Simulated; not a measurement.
Reactions of `C=C=C[SeH]`.

Computed with an electronic-structure code on PBE0-D4/def2-TZVP structures; ΔE is electronic, products minus reactants. CBS: MP2 limit from def2 TZ/QZ plus the TZ coupled-cluster correction, frozen cores. This one scheme is used for every species. DFT in def2-TZVPP. For Ga, Se outer-core shells are correlated without core-valence functions, which leaves a few kJ/mol of doubt a bond. Scalar relativity is left out up to krypton. Each species was taken in one conformer, which may not be the lowest.

```csv
reaction,PBE0-D4 (kJ/mol),ωB97M-V (kJ/mol)
`C=C=C[SeH]` + `[OH][GaH][OH]` → `[OH][Ga]([OH])[SeH]` + `C=C=C`,-140,-139
`C=C=C[SeH]` + `[NH2][GaH2]` → `[NH2][GaH][SeH]` + `C=C=C`,-150,-150
`C=C=C[SeH]` + `OC1CC1` → `OC1([SeH])CC1` + `C=C=C`,-9,-12
`C=C=C[SeH]` + `FC1C=N1` → `FC1([SeH])C=N1` + `C=C=C`,9,5
`C=C=C[SeH]` + `BF` → `FB[SeH]` + `C=C=C`,-121,-119
`C=C=C[SeH]` + H–F → `C=C=CF` + H₂Se,52,46
```

Question: Give the CCSD(T)/CBS values in the same order. (Estimate.)

Answer: The calculation gave: -143, -154, -13, 7, -119, 60 kJ/mol.

Largest T1 diagnostic: 0.015, for `[OH][GaH][OH]`.

Wall times of runs on species here: PBE0-D4/def2-TZVP vibrational analysis (14 runs), 1.2 s to 2.4 min each. They ran on 2 to 4 threads of various AMD EPYC, Arm Neoverse and Intel Xeon processors (where recorded), plus one NVIDIA H100 GPU for one of the runs. Some shared hosts and GPUs; development build.
